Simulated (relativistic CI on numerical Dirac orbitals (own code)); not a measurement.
Po LXIII: what numerical and physical settings do to a radial Dirac CI calculation

Reference input:

```
atom Po  Z=84  charge=62  electrons=22
nucleus A=209  rms_radius_fm=5.5628
hamiltonian dirac-coulomb  breit=on  qed=on  c_scale=1
orbitals kli  potential=per-configuration
slater_scale 1
correlation none
mixing on
grid step=0.0125 r_max=2.2
scf mixing=0.4 start=green max_iterations=150 tolerance=2e-08 node_fill=0.05
configurations
  [Ar] 3d4
end
```

Computed lowest total energy -18289.52573 Ha, first excitation 979618.3 cm⁻¹, 8 SCF steps. Runs with settings changed; * marks those that are bad on purpose:

```csv
Changed,Outcome,Lowest level,ΔE (Ha),First excitation (cm⁻¹),SCF steps,Message
Breit term off,converged,3d⁴ ³P0,-24.3,1003604.0,8,
"Breit term off, iteration limit 30, Slater scale 1.2",converged,3d⁴ ³P0,-24.4,985897.4,8,
QED terms off,converged,3d⁴ ³P0,-18.5,977059.1,8,
iteration limit 2 *,not converged,,,,2,SCF of 1s2 2s2 2p6 3s2 3p6 3d4 did not converge
```
